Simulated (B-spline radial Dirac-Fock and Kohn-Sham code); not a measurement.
**Compton profile of Ac⁸¹⁺**

System: Ac⁸¹⁺, configuration 1s2 2s2 2p4.

Level of theory: the impulse approximation on configuration-average Dirac-Fock orbitals; a radial finite-basis atomic code. pz is in atomic units of momentum; subshell profiles are per electron, for a selection of subshells; open shells are spread over both j values by their weights.

```
 pz   J total  J 1s1/2   J 2s1/2   J 2p1/2   J 2p3/2
 10    0.1122  0.00757    0.0200    0.0129    0.0149
 15   0.09585  0.00730    0.0139    0.0123    0.0139
 20   0.07804  0.00695   0.00849    0.0112    0.0121
 30   0.04773  0.00607   0.00246   0.00790   0.00755
 40   0.02892  0.00509  0.000876   0.00482   0.00396
 60   0.01248  0.00329  0.000683   0.00154  0.000930
100  0.003557  0.00123  0.000324  0.000194  6.86e-05
```

Question: What is the peak value J(0), and which subshell contributes most to it?

Answer: J(0) = 0.1280. The 2s1/2 subshell gives the largest part, 42 %.

Mean momentum ⟨p⟩ by subshell (a.u.): 1s1/2 105, 2s1/2 38.3, 2p1/2 49.6, 2p3/2 40.9.

Values without a named source are computed, but for edge energies of neutral atoms, which are taken from tables.
